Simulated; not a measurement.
Harmonic frequencies (cm⁻¹) at PBE0-D4/def2-TZVP from the program: 172, 282, 466, 800, 812, 936, 1146, 2346, 2702.

Task: Which molecule is it?
A. `N#CBF`
B. `FB(F)Cl`
C. `N#CBCl`
D. `ClBCl`

Result: C.

Wall-clock times of runs on species here: PBE0-D4/def2-TZVP vibrational analysis (4 runs), 13 to 80 s each. They ran on 2 threads of AMD EPYC 7R13 (where recorded). Some shared hosts; development build.
